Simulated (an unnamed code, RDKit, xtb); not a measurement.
Molecule: Si₂O₂, charge 0, multiplicity 1. SMILES: o1[si]2o[si]1=2

Atoms: Si1, Si2, O3, O4. Bonds: Si1-Si2, Si1-O3, Si1-O4, Si2-O3, Si2-O4.

Optimised bond lengths (Å) and angles (degrees) at several levels: GFN-FF with xtb; MMFF94 with RDKit; UFF with RDKit; GFN1-xTB with xtb; GFN2-xTB with xtb; B3LYP-D3(BJ)/def2-TZVP with the unnamed code.

| coordinate | GFN-FF | MMFF94 | UFF | GFN1-xTB | GFN2-xTB | B3LYP-D3(BJ)/def2-TZVP |
|---|---|---|---|---|---|---|
| Si1-Si2 | 2.219 | 2.340 | 1.750 | 2.474 | 2.502 | 2.460 |
| Si1-O3 | 1.657 | 1.633 | 1.679 | 1.726 | 1.694 | 1.699 |
| Si2-Si1-O3 | 48.0 | 44.2 | 58.6 | 44.2 | 42.4 | 43.6 |
| O3-Si1-O4 | 95.9 | 88.5 | 60.1 | 88.5 | 84.8 | 87.3 |
| Si1-O3-Si2 | 84.1 | 91.5 | 62.8 | 91.5 | 95.2 | 92.7 |
